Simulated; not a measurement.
Sm2+, configuration [Xe] 4f6.

Method: scalar-relativistic Kohn-Sham, PBE, spin-polarised, spherical densities, finite nucleus; open shells are filled with parallel spins first (spin-orbit coupling, left out, can overturn this in heavy ions); Fermi nuclear charge, rms radius 5.0819 fm; computed with a radial shooting solver on a logarithmic mesh with Libxc functionals.

Energy parts (eV):
total: -283709.36
kinetic: 303229.05
electron-nucleus: -689880.01
Hartree: 109342.77
exchange-correlation: -6401.17

Orbitals (lengths in bohr, moments of r in powers of bohr):
| orbital | occ. | eigenvalue (eV) | <r^4> | <r> |
|---|---|---|---|---|
| 1s down | 1 | -46684.94 | 1.317e-06 | 0.02274 |
| 1s up | 1 | -46684.94 | 1.317e-06 | 0.02274 |
| 2s up | 1 | -7639.285 | 0.0002121 | 0.09701 |
| 2s down | 1 | -7639.261 | 0.0002120 | 0.09701 |
| 2p up | 3 | -6816.354 | 0.0001572 | 0.08547 |
| 2p down | 3 | -6816.339 | 0.0001572 | 0.08547 |
| 3s up | 1 | -1684.067 | 0.008337 | 0.2550 |
| 3s down | 1 | -1682.220 | 0.008311 | 0.2548 |
| 3p up | 3 | -1426.745 | 0.008724 | 0.2534 |
| 3p down | 3 | -1424.908 | 0.008691 | 0.2532 |
| 3d up | 5 | -1078.076 | 0.007048 | 0.2311 |
| 3d down | 5 | -1076.664 | 0.007008 | 0.2308 |
| 4s up | 1 | -346.5591 | 0.2089 | 0.5794 |
| 4s down | 1 | -341.8903 | 0.2086 | 0.5792 |
| 4p up | 3 | -262.0339 | 0.2744 | 0.6136 |
| 4p down | 3 | -257.3599 | 0.2745 | 0.6134 |
| 4d up | 5 | -143.4243 | 0.4462 | 0.6711 |
| 4d down | 5 | -138.7498 | 0.4501 | 0.6716 |
| 5s up | 1 | -57.5987 | 7.204 | 1.401 |
| 5s down | 1 | -54.8550 | 7.714 | 1.423 |
| 5p up | 3 | -37.2627 | 14.17 | 1.635 |
| 5p down | 3 | -35.1984 | 15.56 | 1.671 |
| 4f up | 6 | -17.0085 | 4.837 | 0.9746 |
| 6s up | 0 | -13.9587 | 280.1 | 3.538 |
| 5d up | 0 | -13.9481 | 93.07 | 2.511 |
| 6s down | 0 | -13.4025 | 297.4 | 3.590 |
| 5d down | 0 | -13.0350 | 107.8 | 2.607 |
| 4f down | 0 | -12.9724 | 8.328 | 1.054 |
| 6p up | 0 | -9.9469 | 615.1 | 4.294 |

The highest occupied level is 4f up at -17.008 eV. Spin moment in Bohr magnetons: 6. The electron density at the nucleus is 5.568e+05 e/bohr^3 (large components only). The density falls to 0.001 e/bohr^3 at r = 3.52 bohr. Summed over all electrons, <r^2> = 40.57 bohr^2, which gives a Langevin (diamagnetic) susceptibility term of -32.1 x 10^-6 cm^3/mol. The spin density at the nucleus is 0.82 e/bohr^3 (1s 0.01, 2s -0.54, 3s -10.89, 4s 0.31, 5s 11.93).

The calculation behind this took 0.36 s of wall time on one thread (processor not recorded).
